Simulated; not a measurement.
Neutral beryllium, 4 electrons, occupied as [He] 3s2 (not the ground configuration).

Calculated with a radial shooting solver on a logarithmic mesh with Libxc functionals: non-relativistic Kohn-Sham, SOGGA, spin-polarised, spherical densities, point nucleus.

Energy parts (hartree):
part                     energy
total                 -13.93791
kinetic                13.88105
electron-nucleus      -31.11300
Hartree                 5.65293
exchange-correlation   -2.35889

Orbitals (lengths in bohr, moments of r in powers of bohr; <r^-3> diverges for s and p1/2; r(max) is where P^2 peaks; r(90%) holds 90 % of the orbital's charge):
orbital  occ.  eigenvalue (hartree)  r(90%)  r(max)  <r^-3>
1s          2              -4.40032   0.757  0.2668       -
3s          2              -0.08963    8.94   5.756       -

The highest occupied level is 3s at -2.439 eV. The electron density at the nucleus is 34.57 e/bohr^3.

Run time: the run behind this took 0.11 s on one thread (processor not recorded).
